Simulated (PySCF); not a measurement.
Al(H)(OH)2(SH2) (AlH5O2S), SMILES S.[OH][AlH][OH] (of its parts, which are bonded in the computed structure), neutral, multiplicity 1. The structure is a stationary point at PBE0-D3(BJ)/def2-SVP. The values are those of a single conformer.

Level of theory: PBE0-D3(BJ)/def2-SVP (PySCF 2.14.0).

Harmonic wavenumbers (cm⁻¹): 104, 121, 176, 185, 228, 274, 287, 405, 449, 549, 603, 644, 704, 769, 893, 1195, 1939, 2620, 2723, 3966, 3989. Rotational constants (GHz): 5.657, 2.607, 2.041; symmetry number 1.

Task: Work out the zero-point energy and the ideal-gas rigid-rotor harmonic-oscillator thermochemistry at 298.15 K and 1 atm.

Result: ZPE = ½ Σ hcν = ½ × 22822 cm⁻¹ = 32.63 kcal/mol. H − E(el) = 38.35 kcal/mol. Entropy in cal/(mol K): translation 39.60, rotation 26.77, vibration 19.91, total 86.28. G − E(el) = 12.62 kcal/mol. Cp = 28.97 cal/(mol K). Modes under 150 cm⁻¹ make the vibrational entropy uncertain.
